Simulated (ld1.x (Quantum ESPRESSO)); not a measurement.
plutonium (Pu) TM: all-electron and pseudo phase curves

* Element: plutonium (Pu)
* Generator: ld1.x (Quantum ESPRESSO) 7.5
* Type: norm-conserving Troullier–Martins (Kleinman–Bylander form)
* Functional: PBE
* Relativity: scalar-relativistic
* Frozen core: [Xe] 4f14 5d10 6s2
* Valence charge: 14
* Reference configuration: 5f6 6p6 6d0 7s1.75 7p0.25
* Partial waves: 7s (bound): rc 3.65 bohr; 6p (bound): rc 2.50 bohr; 5f (bound): rc 1.35 bohr; 6d (bound, empty): rc 2.35 bohr
* Local potential: the d channel
* Core correction: a·sin(br)/r model core inside 1.20 bohr

Occupied shells without a wave of their own: 7p. They enter only through the test configuration that unscreens the potential, and ld1.x also counts them in the model core charge.

The phase is arctan(r·u′/u) with u = r·R(r), unwrapped; energies in Ry, scanned from -4 to 5 Ry. A pole is an energy at which the radial function vanishes at the test radius. The pseudo phase is shifted by a multiple of π to meet the all-electron one at the reference energy, and phase errors are pseudo minus all-electron; the curves can meet again beyond the range given. Levels narrower than the energy grid can be missing from the lists of poles.

Question: For each channel, where are the poles, and over which energies does the pseudopotential scatter like the atom?

Answer:

```
channel  radius (bohr)  reference energy (Ry)  poles, all-electron      poles, pseudo  unbroken range about the reference energy with phases within 0.05 rad  phase error 1 Ry above the reference energy (rad)
      s           3.96                  -0.30    -3.63, 0.55, 4.63  -0.21, 0.61, 3.92                                                           -3.6 to -0.2                                             -3.127
      p           3.96                  -1.68          -1.65, 1.57        -1.65, 1.48                                                              below 0.1                                             -0.001
      d           3.96                  -0.12           0.24, 3.23         0.24, 3.15                                                              below 1.4                                             -0.004
      f           3.96                  -0.17          -0.15, 2.15        -0.15, 2.27                                                              below 0.8                                             +0.066
```

Note: ghost state, extra bound levels that the all-electron valence spectrum of the same l lacks: s at -2.91 eV. A true bound ghost makes a file unfit for plane-wave use. ld1.x takes every shell without a wave as core, so the model core holds the 7p electrons as well and exchange and correlation see them twice. This cancels in the reference configuration, but the file is broken for other ones, and its errors say nothing about a proper core correction.

Phases in the f channel:

| E (Ry) | all-electron | pseudo |
| --- | --- | --- |
| -4.00 | 1.450 | 1.450 |
| -3.76 | 1.446 | 1.446 |
| -3.52 | 1.442 | 1.442 |
| -3.28 | 1.438 | 1.438 |
| -3.04 | 1.433 | 1.433 |
| -2.80 | 1.428 | 1.428 |
| -2.56 | 1.423 | 1.423 |
| -2.32 | 1.416 | 1.416 |
| -2.08 | 1.409 | 1.409 |
| -1.84 | 1.400 | 1.400 |
| -1.60 | 1.390 | 1.390 |
| -1.36 | 1.378 | 1.378 |
| -1.12 | 1.363 | 1.363 |
| -0.88 | 1.343 | 1.343 |
| -0.64 | 1.314 | 1.314 |
| -0.40 | 1.258 | 1.259 |
| -0.16 | -1.471 | -1.470 |
| 0.08 | -1.873 | -1.872 |
| 0.32 | -1.984 | -1.980 |
| 0.56 | -2.173 | -2.159 |
| 0.80 | -2.659 | -2.603 |
| 1.04 | -3.711 | -3.609 |
| 1.28 | -4.293 | -4.243 |
| 1.52 | -4.506 | -4.476 |
| 1.76 | -4.613 | -4.589 |
| 2.00 | -4.680 | -4.658 |
| 2.24 | -4.731 | -4.707 |
| 2.48 | -4.777 | -4.749 |
| 2.72 | -4.826 | -4.788 |
| 2.96 | -4.888 | -4.831 |
| 3.20 | -4.987 | -4.886 |
| 3.44 | -5.201 | -4.967 |
| 3.68 | -5.959 | -5.122 |
| 3.92 | -7.173 | -5.552 |
| 4.16 | -7.529 | -6.740 |
| 4.40 | -7.658 | -7.381 |
| 4.64 | -7.725 | -7.582 |
| 4.88 | -7.767 | -7.674 |

The phases are scanned on a grid, which can step over a narrow ghost, so a range of agreement may be shorter than given.

Time and hardware: the calculation behind this needed 3.7 s on one thread (processor not recorded).
